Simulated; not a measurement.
Steps of a relaxation of CH3BClFO (`OB(Cl)CF`) with RKS PBE0-D4/def2-TZVP.

```sh
$ dft run in.yaml --threads 2 --pin off --events-out ev --progress --plain --max-ram 4352MiB
```

```yaml
crystal:
  periodic: [false, false, false]
  atoms:
    - {symbol: O, position_ang: [0.301866, 1.257624, 1.165242]}
    - {symbol: B, position_ang: [0.350647, -0.006888, 0.670012]}
    - {symbol: Cl, position_ang: [1.140757, -1.227057, 1.667982]}
    - {symbol: C, position_ang: [-0.269239, -0.385363, -0.745950]}
    - {symbol: F, position_ang: [-0.137915, -1.719022, -1.089473]}
    - {symbol: H, position_ang: [-0.150043, 1.886084, 0.571829]}
    - {symbol: H, position_ang: [0.209617, 0.245897, -1.536466]}
    - {symbol: H, position_ang: [-1.353489, -0.108375, -0.758975]}
basis:
  gaussian: {orbitals: def2-TZVP}
hamiltonian: {xc: pbe0, dispersion: d4}
relax: {f_tol: 0.005, max_steps: 150}
```

Positions (Å) and forces (eV/Å) along the path, 8 of 8 steps:

```xyz
8
step=1 energy=-19043.2916 eV
O     0.302    1.258    1.165   -0.346   -0.010   -0.670
B     0.351   -0.007    0.670    0.084    0.038    0.171
Cl    1.141   -1.227    1.668   -0.157    0.229   -0.203
C    -0.269   -0.385   -0.746   -0.179    0.456   -0.148
F    -0.138   -1.719   -1.089   -0.066    0.415    0.056
H    -0.150    1.886    0.572    0.321   -0.404    0.432
H     0.210    0.246   -1.536   -0.210   -0.449    0.372
H    -1.353   -0.108   -0.759    0.553   -0.276   -0.010
8
step=2 energy=-19043.3169 eV
O     0.298    1.254    1.159   -0.107   -0.049   -0.247
B     0.350   -0.006    0.668    0.059   -0.008    0.143
Cl    1.135   -1.224    1.660   -0.083    0.120   -0.114
C    -0.269   -0.375   -0.741   -0.067    0.173   -0.066
F    -0.139   -1.703   -1.085   -0.011    0.042   -0.005
H    -0.146    1.878    0.571    0.092   -0.084    0.142
H     0.207    0.236   -1.530   -0.067   -0.126    0.134
H    -1.344   -0.117   -0.757    0.185   -0.069    0.012
8
step=3 energy=-19043.3199 eV
O     0.297    1.252    1.154   -0.031   -0.026   -0.037
B     0.346   -0.006    0.669    0.076   -0.027    0.036
Cl    1.133   -1.220    1.653   -0.022    0.016   -0.011
C    -0.269   -0.374   -0.739   -0.014    0.021    0.017
F    -0.139   -1.700   -1.086    0.003   -0.026   -0.006
H    -0.145    1.877    0.572    0.000    0.035    0.016
H     0.208    0.233   -1.522    0.010    0.007   -0.009
H    -1.338   -0.119   -0.755   -0.021    0.001   -0.005
8
step=4 energy=-19043.3200 eV
O     0.295    1.252    1.155   -0.011   -0.031   -0.015
B     0.346   -0.005    0.668    0.061   -0.038    0.032
Cl    1.137   -1.219    1.650   -0.024    0.020   -0.014
C    -0.270   -0.374   -0.740    0.017    0.018    0.020
F    -0.143   -1.702   -1.083    0.000   -0.028   -0.005
H    -0.146    1.880    0.577   -0.015    0.039   -0.006
H     0.211    0.228   -1.522    0.008    0.013   -0.014
H    -1.338   -0.117   -0.760   -0.036    0.007    0.001
8
step=5 energy=-19043.3199 eV rejected
O     0.294    1.251    1.153    0.016    0.008   -0.020
B     0.355   -0.005    0.665   -0.058   -0.026    0.045
Cl    1.129   -1.221    1.654    0.020    0.000   -0.005
C    -0.268   -0.373   -0.740    0.023    0.006   -0.005
F    -0.141   -1.701   -1.086    0.004   -0.018   -0.007
H    -0.147    1.879    0.575    0.002    0.016    0.006
H     0.207    0.231   -1.525    0.003    0.009   -0.020
H    -1.337   -0.118   -0.752   -0.009    0.005    0.006
8
step=6 energy=-19043.3202 eV
O     0.295    1.251    1.153   -0.001   -0.013   -0.006
B     0.349   -0.006    0.667    0.011    0.006    0.015
Cl    1.133   -1.219    1.653   -0.002   -0.001   -0.001
C    -0.269   -0.374   -0.740    0.000   -0.002   -0.006
F    -0.141   -1.702   -1.086    0.001   -0.001    0.001
H    -0.146    1.882    0.577   -0.003    0.008   -0.002
H     0.209    0.230   -1.524   -0.002    0.002   -0.001
H    -1.338   -0.119   -0.756   -0.003    0.002    0.000
8
step=7 energy=-19043.3202 eV
O     0.296    1.251    1.152   -0.001    0.010    0.002
B     0.349   -0.006    0.667   -0.003   -0.008   -0.010
Cl    1.131   -1.221    1.653    0.000    0.002    0.002
C    -0.269   -0.374   -0.740    0.004    0.002    0.008
F    -0.139   -1.701   -1.087   -0.001   -0.001   -0.003
H    -0.144    1.882    0.576    0.003   -0.004    0.003
H     0.207    0.232   -1.524    0.000    0.000   -0.002
H    -1.338   -0.121   -0.754   -0.001   -0.001    0.000
8
step=8 energy=-19043.3202 eV
O     0.296    1.251    1.152    0.000    0.000    0.000
B     0.349   -0.006    0.667    0.000    0.000    0.000
Cl    1.129   -1.221    1.655    0.000    0.000    0.000
C    -0.269   -0.374   -0.740    0.000    0.000    0.000
F    -0.137   -1.701   -1.088    0.000    0.000    0.000
H    -0.142    1.883    0.575    0.000    0.000    0.000
H     0.205    0.233   -1.524   -0.001    0.000    0.000
H    -1.339   -0.123   -0.753    0.000    0.000    0.000
```

It took 34 s on 2 threads of an Arm Neoverse V2 on a shared host, with 0.39 GiB of host memory at the peak.
